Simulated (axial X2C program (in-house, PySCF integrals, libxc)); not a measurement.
# OCmO(+3): the levels of the configuration f(δφ)3 f(π)0

Computed with an in-house all-electron X2C program for linear molecules (integrals from PySCF): two-component X2C with atomic mean-field Coulomb and Gaunt terms, basis O dyall-v2z, Cm dyall-v2z (cores contracted in-house). Orbitals come from Hartree–Fock averaged over the configuration Cm f(δφ)3 f(π)0; CI then distributes these electrons over the f(δφ), f(π) shells of Cm.

O–Cm–O held linear, both bonds 1.575 Å (near the minimum of the configuration average).

Active spinors (ω > 0):

| shell | ω | ε (eV) | character |
| --- | --- | --- | --- |
| f(δφ) | 3/2 | -30.18 | 98% Cm f |
| f(δφ) | 5/2 | -30.06 | 100% Cm f |
| f(δφ) | 5/2 | -28.93 | 100% Cm f |
| f(δφ) | 7/2 | -28.54 | 100% Cm f |
| f(π) | 1/2 | -22.53 | 61% Cm f, 34% O p, 5% Cm p |
| f(π) | 3/2 | -21.94 | 61% Cm f, 34% O p, 4% Cm p |

Lowest levels of this model:

```tsv
Ω	energy (cm⁻¹)	g∥	configuration
3/2	0	0.89	99% f(δφ)3
5/2	1955	4.16	100% f(δφ)3
7/2	7248	8.06	100% f(δφ)3
3/2	8000	1.41	98% f(δφ)3
1/2	8439	1.86	98% f(δφ)3
5/2	9340	5.66	98% f(δφ)3
9/2	11802	11.79	100% f(δφ)3
13/2	12489	12.04	98% f(δφ)3
7/2	13689	9.44	99% f(δφ)3
15/2	14854	14.76	100% f(δφ)3
5/2	18229	5.61	99% f(δφ)3
3/2	18642	3.49	97% f(δφ)3
5/2	20587	4.47	99% f(δφ)3
7/2	22203	8.18	98% f(δφ)3
3/2	22955	2.06	98% f(δφ)3
17/2	24788	18.00	100% f(δφ)3
15/2	25089	15.35	98% f(δφ)3
9/2	26960	10.13	97% f(δφ)3
7/2	28198	7.51	98% f(δφ)3
```

g∥ is the magnitude of 2⟨Lz + ge Sz⟩ for the +Ω component.

**Question.** From Ω and g∥ of the lowest level, whose 2⟨Lz + ge Sz⟩ is positive, find ⟨Sz⟩ and ⟨Lz⟩ (ge = 2.0023).

**Answer.** Ω = ⟨Lz⟩ + ⟨Sz⟩ = 3/2 and ⟨Lz⟩ + ge⟨Sz⟩ = 0.445, so ⟨Sz⟩ = -1.05 and ⟨Lz⟩ = 2.55.

Occupations of the active spinors in the lowest level by ω, shell by shell in order of energy: -7/2: 0.03; -5/2: 0.90 0.07; -3/2: 0.01 0.00; -1/2: 0.00; 1/2: 0.01; 3/2: 0.99 0.00; 5/2: 0.77 0.22; 7/2: 0.02. The leading determinant has weight 0.72 among 23.

This point took 2.1 s on 1 thread of Arm Neoverse V2, with other jobs on the host.

There is no dynamic correlation: spin–orbit spacings and, for f shells, spacings inside one term are the most reliable numbers, splittings between terms come out too wide, and energies between configurations are not reliable, so the lowest level need not be the ground state of the molecule. At most 6 roots were kept for each Ω > 0 (twice that for Ω = 0) within 3.5 eV of the lowest, so higher up levels can be missing between those listed; levels with Ω > 0 are doubly degenerate and listed once, Ω = 0 levels singly. States that fill the shells left empty in the average are placed too high. Along the bond the averaged SCF switches between close solutions, so this one may not be the lowest. The molecule was held linear; bending was not examined.
